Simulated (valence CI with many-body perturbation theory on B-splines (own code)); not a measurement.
# Sensitivity of CI+MBPT for Cn⁴⁰⁺

Calculated by configuration interaction combined with many-body perturbation theory (CI+MBPT): four valence electrons over a frozen Dirac-Fock core [Xe] 4f14, a basis of 6 s, 6 p, 5 d, 5 f, 1 g functions for each j, with the one-electron correlation potential Σ1, the two-electron term Σ2, the three-electron term Σ3, Breit, model QED; selected CI, second order for the rest, scaled by the run's own slope (own B-spline code, finite nucleus).

No measured spectrum was set against this ion. As an estimate, large intervals hold to a few tenths of a per cent, small ones and those within an open d or f shell to about a per cent. Only levels of the ground parity were solved; by the run's estimate the other parity begins above the list, which can be wrong where configurations are misplaced. The start configuration was taken from a lighter ion of the sequence.

The reference run has the lowest level (5d3/2^4) J=0 and an ionisation energy of 1492.27 eV. Its largest variational space holds 8281 state functions.

Levels are named by their leading jj configuration (3d3/2^4 stands for four electrons in 3d with j = 3/2), which in mixed levels can hold well under half, so a name can repeat and another be missing. Letters in brackets count levels of one name in rising energy.

Changed runs:
A. correlating orbitals by l 3 3 3 3 1 → 4 4 3 0 0
B. natural orbitals for correlation on → off
C. highest l in the core sums 6 → 4
D. start configuration 5d4 → 6d4 (bad on purpose)

Excitation energies of the reference run in cm⁻¹, and shifts in cm⁻¹:

```
                    Level  Reference      A      B      C
      (5d3/2^3 5d5/2) J=1     298258   -372   -185   +176
      (5d3/2^3 5d5/2) J=4     332925   +462    -48   +417
      (5d3/2^3 5d5/2) J=2     340391   +705    -28   +395
      (5d3/2^3 5d5/2) J=3     348060   +821   -3.6   +507
(5d3/2^2 5d5/2^2) J=2 [a]     618935   -118   -228   +391
(5d3/2^2 5d5/2^2) J=0 [a]     620617   -459   -210   +330
(5d3/2^2 5d5/2^2) J=4 [a]     630832    +28   -214   +501
(5d3/2^2 5d5/2^2) J=3 [a]     633502   +117   -214   +535
    (5d3/2^2 5d5/2^2) J=5     645828   +519   -158   +660
    (5d3/2^2 5d5/2^2) J=6     656334   +798   -124   +750
    (5d3/2^2 5d5/2^2) J=1     657070   +759    -74   +563
(5d3/2^2 5d5/2^2) J=3 [b]     664113  +1005    -48   +671
   Ionisation energy (eV)    1492.27  -0.11  -0.06  +0.21
```

Run D: It gave no result: the start configuration must fill the lowest shells above the core. The program said: "6d is not the lowest shell of its kind above the core".

Run times: 4 of the runs behind this took 47 to 58 s of wall time each, on one thread of Arm Neoverse V1. The hosts were shared, so the times are rough.
